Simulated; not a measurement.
Values are calculated unless marked as measured or tabulated.
Correlation energies from several functionals, in hartree. Species: F2+ [He] 2s2 2p3; Yb+ [Xe] 4f14 6s1. Level of theory: non-relativistic Kohn-Sham, r2SCAN, spin-polarised, spherical densities, point nucleus; meta-GGA in the generalised Kohn-Sham scheme (a radial shooting solver on a logarithmic mesh with Libxc functionals). Every spin shell is full or empty, so the densities are truly spherical. Functionals are evaluated on that one density, not self-consistently.

[
 {"functional": "PW92", "F2+": "-0.48664", "Yb+": "-7.0718"},
 {"functional": "PZ", "F2+": "-0.47847", "Yb+": "-7.0749"},
 {"functional": "Wigner", "F2+": "-0.27778", "Yb+": "-3.7061"},
 {"functional": "Chachiyo", "F2+": "-0.47062", "Yb+": "-6.9909"},
 {"functional": "PBE", "F2+": "-0.19464", "Yb+": "-4.1068"},
 {"functional": "PBEsol", "F2+": "-0.23497", "Yb+": "-4.6091"},
 {"functional": "P86", "F2+": "-0.21465", "Yb+": "-4.6234"},
 {"functional": "PW91", "F2+": "-0.21830", "Yb+": "-4.4137"},
 {"functional": "OP (B88)", "F2+": "-0.22075", "Yb+": "-3.6268"},
 {"functional": "revTPSS", "F2+": "-0.20733", "Yb+": "-4.1415"},
 {"functional": "SCAN", "F2+": "-0.19571", "Yb+": "-4.1674"},
 {"functional": "r2SCAN", "F2+": "-0.19706", "Yb+": "-4.1845"},
 {"functional": "B95", "F2+": "-0.22214", "Yb+": "-5.0923"},
 {"functional": "Tao-Mo", "F2+": "-0.16811", "Yb+": "-4.0089"}
]

Of two timed runs behind this, the shorter took 0.14 s of wall time and the longer 0.38 s, on one thread (processor not recorded).
